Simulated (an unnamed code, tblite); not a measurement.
Forces on TiCpCl2(PH3) (C5H8Cl2PTi) at its r2SCAN-D4/def2-SVP geometry. Total charge 0; doublet.

The xTB rows come from tblite. No other spin state of charge 0 was run.

GFN1-xTB (tblite), largest force 0.91 eV/Å:

```xyz
17
positions Å, forces eV/Å
Ti   -0.906    0.027   -0.415    0.408   -0.029   -0.025
C     1.404   -0.098    0.240   -0.202    0.002   -0.138
C     1.250    0.947   -0.711   -0.512   -0.239    0.128
C     0.780    0.366   -1.920   -0.544   -0.072    0.342
C     0.647   -1.043   -1.709   -0.515    0.264    0.287
C     1.040   -1.325   -0.374   -0.468    0.352    0.041
H     1.763    0.022    1.264    0.085   -0.051   -0.291
H     1.412    2.010   -0.534    0.216   -0.250   -0.096
H     0.533    0.909   -2.834    0.324   -0.151    0.049
H     0.282   -1.773   -2.433    0.347    0.098    0.011
H     1.005   -2.302    0.108    0.263    0.168   -0.158
Cl   -2.379   -1.691   -0.166    0.422    0.551   -0.080
Cl   -2.083    1.927   -0.808    0.340   -0.622    0.111
P    -1.098    0.426    2.068   -0.181    0.037    0.252
H    -0.718   -0.570    3.009   -0.346    0.762   -0.359
H    -2.432    0.622    2.500    0.860   -0.079    0.068
H    -0.502    1.544    2.714   -0.495   -0.741   -0.141
```

GFN2-xTB (tblite), largest force 0.79 eV/Å:

```
Ti 0.337 -0.018 0.010
C -0.269 0.006 -0.166
C -0.468 -0.263 0.024
C -0.426 -0.068 0.423
C -0.393 0.264 0.370
C -0.428 0.333 -0.065
H 0.149 -0.047 -0.216
H 0.190 -0.267 -0.104
H 0.292 -0.131 0.037
H 0.310 0.077 0.000
H 0.241 0.188 -0.172
Cl 0.354 0.682 -0.080
Cl 0.247 -0.732 0.161
P -0.112 -0.013 -0.090
H -0.272 0.546 -0.177
H 0.618 -0.055 0.067
H -0.372 -0.503 -0.020
```

r2SCAN-D4/def2-TZVP (unnamed code), largest force 0.37 eV/Å:

```
Ti 0.047 -0.008 0.145
C 0.069 0.002 0.036
C 0.015 0.049 -0.001
C 0.018 0.069 -0.075
C 0.008 -0.090 -0.045
C -0.008 -0.046 0.005
H -0.134 -0.038 -0.335
H -0.055 -0.359 -0.053
H 0.085 -0.190 0.309
H 0.124 0.250 0.241
H 0.016 0.333 -0.156
Cl -0.107 -0.092 -0.030
Cl -0.101 0.112 -0.060
P -0.017 0.041 0.252
H -0.051 0.133 -0.117
H 0.168 -0.021 -0.039
H -0.076 -0.146 -0.077
```

Wall time with 17 atoms in the input: r2SCAN-D4/def2-TZVP single point in the unnamed code, 50 s on 4 threads, on Arm Neoverse V1. The times give a sense of scale. The hosts were shared, so the times are rough. The unnamed code was a development build.
